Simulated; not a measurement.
The cerium ion Ce4+, configuration [Xe] (the NIST ground configuration). All-electron calculation, Dirac Kohn-Sham, PBE, spin-unpolarised, spherical densities, finite nucleus; Fermi nuclear charge, rms radius 4.8771 fm. Program: a radial shooting solver on a logarithmic mesh with Libxc functionals.

Normalised radial functions P(r) = r R(r) (large component), r in bohr:

r,4p1/2,5p1/2,5p3/2
0.000863,0.0043,0.0018,0.0004
0.001142,0.0060,0.0025,0.0006
0.001499,0.0083,0.0034,0.0011
0.001983,0.0119,0.0049,0.0018
0.002603,0.0171,0.0071,0.0031
0.003444,0.0251,0.0104,0.0052
0.004557,0.0373,0.0154,0.0087
0.005981,0.0551,0.0228,0.0142
0.007914,0.0824,0.0341,0.0231
0.01039,0.1213,0.0502,0.0366
0.01374,0.1782,0.0737,0.0573
0.01819,0.2553,0.1055,0.0866
0.02387,0.3485,0.1440,0.1238
0.03158,0.4525,0.1868,0.1681
0.04146,0.5345,0.2201,0.2073
0.05485,0.5486,0.2249,0.2240
0.07258,0.4242,0.1716,0.1879
0.09526,0.1249,0.0458,0.0790
0.126,-0.3270,-0.1416,-0.1008
0.1654,-0.7248,-0.3003,-0.2725
0.2189,-0.7904,-0.3088,-0.3170
0.2896,-0.2978,-0.0764,-0.1251
0.3802,0.5582,0.2838,0.2249
0.503,1.2919,0.4993,0.4811
0.6603,1.4037,0.3030,0.3525
0.8736,0.9590,-0.2532,-0.1616
1.156,0.4208,-0.7807,-0.7103
1.517,0.1193,-0.9306,-0.9192
2.007,0.0184,-0.6889,-0.7238
2.635,0.0015,-0.3350,-0.3735
3.486,0.0000,-0.0982,-0.1172
4.613,0.0000,-0.0153,-0.0198

4p1/2: eigenvalue -268.47 eV, 2 radial nodes at r = 0.104, 0.321 bohr, <r> = 0.653 bohr, 90 % of the charge inside 0.949 bohr. 5p1/2: eigenvalue -62.283 eV, 3 radial nodes at r = 0.103, 0.308, 0.778 bohr, <r> = 1.60 bohr, 90 % of the charge inside 2.30 bohr. 5p3/2: eigenvalue -59.050 eV, 3 radial nodes at r = 0.109, 0.321, 0.810 bohr, <r> = 1.66 bohr, 90 % of the charge inside 2.38 bohr.

Run time: the run behind this took 0.12 s on one thread of Intel Xeon Platinum 8375C. The host was shared with other jobs, which can slow a run.
